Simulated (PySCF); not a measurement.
C₂H₆GeO₂, SMILES C=C[O][GeH2][OH]. Heavy atoms are numbered as in [CH2:1]=[CH:2][O:3][GeH2:4][OH:5]. Hydrogens are named by the atom that carries them.

Geometry optimised at r2SCAN-D4/def2-SVP. This is a generated structure with no PubChem entry under its InChIKey; it may be hypothetical. The values are those of a single conformer.

Calculation: PBE/def2-TZVP run with PySCF.

ESP charges are fitted to the potential on shells at 1.4 to 2.0 van der Waals radii. Atomic charges (e), one atom of each kind:

```csv
atom,Mulliken,meta-Löwdin,Löwdin,ESP fit,IAO
C1 (CH2),-0.30,-0.34,-0.27,-0.65,___
C2 (CH),0.05,0.08,-0.36,0.11,0.05
O3,-0.29,-0.51,0.07,-0.29,___
Ge4 (GeH2),0.43,0.90,0.34,0.53,0.99
O5 (OH),-0.50,-0.70,-0.22,-0.62,___
H on C1,0.11,0.13,0.12,0.24,___
H on C2,0.08,0.10,0.12,0.12,0.12
H on Ge4,0.01,-0.06,-0.05,-0.02,-0.09
H on O5,0.31,0.34,0.17,0.41,0.36
```

Problem. Fill in the missing entries. (Estimate from the structure and the level; the computed values follow.)

Solution. 
- C1 (CH2), IAO: -0.40
- O3, IAO: -0.52
- O5 (OH), IAO: -0.74
- H on C1, IAO: 0.16
